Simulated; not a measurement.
Isoelectronic series with 18 electrons, each ion in its NIST ground configuration. Method: Dirac Kohn-Sham, LDA (Slater exchange, Perdew-Wang correlation), spin-unpolarised, spherical densities, point nucleus; computed with a radial shooting solver on a logarithmic mesh with Libxc functionals. Total energies (hartree) and orbital eigenvalues (hartree) (* marks an orbital that is empty in some or all of the ions):

| ion | configuration | E (hartree) | 4s1/2* | 3d5/2* | 3d3/2* | 3p3/2 | 3p1/2 |
|---|---|---|---|---|---|---|---|
| I35+ | [Ar] | -6160.80563 | -48.38938 | -81.30025 | -81.92121 | -87.95869 | -90.61759 |
| Cs37+ | [Ar] | -6686.6179 | -53.68813 | -90.10717 | -90.85119 | -97.19395 | -100.3629 |
| La39+ | [Ar] | -7236.4492 | -59.27881 | -99.36031 | -100.2449 | -106.8947 | -110.6472 |
| Pr41+ | [Ar] | -7810.7258 | -65.16572 | -109.0600 | -110.1041 | -117.0629 | -121.4804 |
| Pm43+ | [Ar] | -8409.9055 | -71.35351 | -119.2065 | -120.4310 | -127.7007 | -132.8730 |
| Eu45+ | [Ar] | -9034.4800 | -77.84714 | -129.8002 | -131.2277 | -138.8104 | -144.8364 |
| Tb47+ | [Ar] | -9684.9780 | -84.65197 | -140.8416 | -142.4963 | -150.3943 | -157.3830 |
| Ho49+ | [Ar] | -10361.9680 | -91.77375 | -152.3310 | -154.2394 | -162.4550 | -170.5259 |
| Tm51+ | [Ar] | -11066.0627 | -99.21868 | -164.2689 | -166.4593 | -174.9951 | -184.2794 |
| Lu53+ | [Ar] | -11797.9224 | -106.9934 | -176.6558 | -179.1586 | -188.0171 | -198.6589 |
| Ta55+ | [Ar] | -12558.2601 | -115.1052 | -189.4921 | -192.3401 | -201.5240 | -213.6810 |
| Re57+ | [Ar] | -13347.8470 | -123.5616 | -202.7785 | -206.0066 | -215.5187 | -229.3638 |
| Ir59+ | [Ar] | -14167.5183 | -132.3712 | -216.5153 | -220.1610 | -230.0042 | -245.7267 |
| Au61+ | [Ar] | -15018.1808 | -141.5430 | -230.7032 | -234.8063 | -244.9836 | -262.7908 |
| Tl63+ | [Ar] | -15900.8206 | -151.0867 | -245.3428 | -249.9458 | -260.4602 | -280.5791 |
| Bi65+ | [Ar] | -16816.5131 | -161.0130 | -260.4346 | -265.5826 | -276.4374 | -299.1165 |
| At67+ | [Ar] | -17766.4336 | -171.3334 | -275.9791 | -281.7202 | -292.9186 | -318.4305 |
| Fr69+ | [Ar] | -18751.8708 | -182.0607 | -291.9771 | -298.3620 | -309.9074 | -338.5508 |
| Ac71+ | [Ar] | -19774.2419 | -193.2085 | -308.4290 | -315.5116 | -327.4076 | -359.5103 |
| Pa73+ | [Ar] | -20835.1111 | -204.7920 | -325.3355 | -333.1728 | -345.4227 | -381.3450 |
| Np75+ | [Ar] | -21936.2110 | -216.8279 | -342.6971 | -351.3493 | -363.9568 | -404.0948 |
| Am77+ | [Ar] | -23079.4694 | -229.3345 | -360.5143 | -370.0450 | -383.0138 | -427.8040 |

Timing: 22 timed runs behind this took 0.09 to 0.1 s of wall time each (median 0.09 s), on one thread (processor not recorded).
